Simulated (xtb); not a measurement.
Cl4Te, charge +2, singlet, at a GFN2-xTB geometry of the parent state (a state made from the parent by changing its charge); GFN1-xTB (xtb).

The xtb input:
```
$ xtb mol.xyz --gfn 1 --chrg 2 --uhf 0 --json

# file mol.xyz
5

Te    -0.00534842     0.01223355     0.48327654
Cl     1.16596908    -1.49075955    -0.82644836
Cl     1.90421897     1.50336856     0.12041395
Cl    -1.14657041     1.44638856    -0.92639152
Cl    -1.90725777    -1.49641785     0.15416827
```

### Question
Predict the main parts of the log of this xtb run.

### Answer

```
   ID    Z sym.   atoms
    1   52 Te     1
    2   17 Cl     2-5

           -------------------------------------------------
          |                Calculation Setup                |
           -------------------------------------------------

           -------------------------------------------------
          |                 G F N 1 - x T B                 |
           -------------------------------------------------

          ...................................................
          :                      SETUP                      :
          :.................................................:
          :  # basis functions                  50          :
          :  # atomic orbitals                  45          :
          :  # shells                           15          :
          :  # electrons                        32          :
          :  # halogen bonds                     0          :
          :  max. iterations                   250          :
          :  Hamiltonian                  GFN1-xTB          :
          :  restarted?                      false          :
          :  GBSA solvation                  false          :
          :  PC potential                    false          :
          :  electronic temp.          300.0000000     K    :
          :  accuracy                    1.0000000          :
          :  -> integral cutoff          0.2500000E+02      :
          :  -> integral neglect         0.1000000E-07      :
          :  -> SCF convergence          0.1000000E-05 Eh   :
          :  -> wf. convergence          0.2000000E-04 e    :
          :  Broyden damping             0.4000000          :
          :  net charge                          2          :
          :  unpaired electrons                  0          :
          ...................................................

 iter      E             dE          RMSdq      gap      omega  full diag
   1    -18.9252267 -0.189252E+02  0.110E+01    0.04       0.0  T
   2    -18.4000016  0.525225E+00  0.139E+01    0.53       1.0  T
   3    -19.4043254 -0.100432E+01  0.568E+00    0.24       1.0  T
   4    -19.2944515  0.109874E+00  0.709E+00    0.05       1.0  T
   5    -19.3888329 -0.943814E-01  0.551E+00    0.02       1.0  T
   6    -19.5201833 -0.131350E+00  0.325E+00    0.20       1.0  T
   7    -19.5372683 -0.170850E-01  0.240E+00    0.15       1.0  T
   8    -19.5628035 -0.255352E-01  0.267E-01    0.03       1.0  T
   9    -19.5617656  0.103794E-02  0.567E-01    0.05       1.0  T
  10    -19.5630914 -0.132580E-02  0.144E-01    0.04       1.0  T
  11    -19.5631759 -0.845946E-04  0.454E-02    0.04       1.0  T
  12    -19.5631063  0.696111E-04  0.137E-01    0.04       1.0  T
  13    -19.5631883 -0.819545E-04  0.180E-02    0.04       2.5  T
  14    -19.5631889 -0.632046E-06  0.133E-02    0.04       3.4  T
  15    -19.5631891 -0.225399E-06  0.113E-02    0.04       4.0  T
  16    -19.5631892 -0.891897E-07  0.101E-02    0.04       4.4  T
  17    -19.5631897 -0.427581E-06  0.307E-03    0.04      14.6  T
  18    -19.5631897 -0.414643E-07  0.678E-04    0.04      65.9  T
  19    -19.5631897 -0.211761E-08  0.356E-05    0.04    1256.5  T
  20    -19.5631897  0.422773E-12  0.372E-05    0.04    1203.0  T

   *** convergence criteria satisfied after 20 iterations ***

         :::::::::::::::::::::::::::::::::::::::::::::::::::::
         ::                     SUMMARY                     ::
         :::::::::::::::::::::::::::::::::::::::::::::::::::::
         :: total energy             -19.554880127682 Eh    ::
         :: gradient norm              0.034421534713 Eh/a0 ::
         :: HOMO-LUMO gap              0.037040833711 eV    ::
         ::.................................................::
         :: SCC energy               -19.563189708582 Eh    ::
         :: -> electrostatic           0.406754328994 Eh    ::
         :: repulsion energy           0.011990469026 Eh    ::
[...]

           -------------------------------------------------
          |                Property Printout                |
           -------------------------------------------------

    * Orbital Energies and Occupations

         #    Occupation            Energy/Eh            Energy/eV
      -------------------------------------------------------------
         1        2.0000           -1.6275259             -44.2872
       ...           ...                  ...                  ...
         4        2.0000           -1.3275187             -36.1236
         5        2.0000           -1.3204263             -35.9306
         6        2.0000           -0.9404728             -25.5916
         7        2.0000           -0.9377014             -25.5162
         8        2.0000           -0.9205500             -25.0494
         9        2.0000           -0.8634311             -23.4952
        10        2.0000           -0.8545173             -23.2526
        11        2.0000           -0.8500401             -23.1308
        12        2.0000           -0.8460784             -23.0230
        13        1.9995           -0.8377400             -22.7961
        14        1.9965           -0.8359450             -22.7472
        15        1.7429           -0.8317389             -22.6328
        16        1.4676           -0.8308842             -22.6095 (HOMO)
        17        0.7936           -0.8295230             -22.5725 (LUMO)
        18                         -0.6922686             -18.8376
        19                         -0.6860125             -18.6674
        20                         -0.6483221             -17.6417
        21                         -0.4700776             -12.7915
        22                         -0.4689132             -12.7598
        23                         -0.4689071             -12.7596
        24                         -0.4684375             -12.7468
        25                         -0.4678358             -12.7305
        26                         -0.4666403             -12.6979
        27                         -0.4665242             -12.6948
       ...                                ...                  ...
        45                          0.2122283               5.7750
      -------------------------------------------------------------
                  HL-Gap            0.0013612 Eh            0.0370 eV
             Fermi-level           -0.8299209 Eh          -22.5833 eV

  Mulliken/CM5 charges         n(s)   n(p)   n(d)
     1Te    0.40495  0.46932   2.007  3.075  0.513
     2Cl    0.37401  0.35520   1.953  4.683 -0.010
     3Cl    0.42352  0.41014   1.967  4.615 -0.006
     4Cl    0.37401  0.35520   1.953  4.683 -0.010
     5Cl    0.42352  0.41014   1.967  4.615 -0.006

Wiberg/Mayer (AO) data.
largest (>0.10) Wiberg bond orders for each atom

 ---------------------------------------------------------------------------
     #   Z sym  total        # sym  WBO       # sym  WBO       # sym  WBO
 ---------------------------------------------------------------------------
     1  52 Te   3.845 --     2 Cl   1.176     4 Cl   1.176     5 Cl   0.746
                             3 Cl   0.746
     2  17 Cl   1.446 --     1 Te   1.176
     3  17 Cl   1.012 --     1 Te   0.746
     4  17 Cl   1.446 --     1 Te   1.176
     5  17 Cl   1.012 --     1 Te   0.746
 ---------------------------------------------------------------------------

Topologies differ in total number of bonds
Writing topology from bond orders to xtbtopo.mol

 dipole moment from electron density (au)
     X       Y       Z
  -0.0008   0.0017   0.0681  total (Debye):    0.173

           -------------------------------------------------
          | TOTAL ENERGY              -19.554880127682 Eh   |
          | GRADIENT NORM               0.034421534713 Eh/α |
          | HOMO-LUMO GAP               0.037040833711 eV   |
           -------------------------------------------------

normal termination of xtb
```
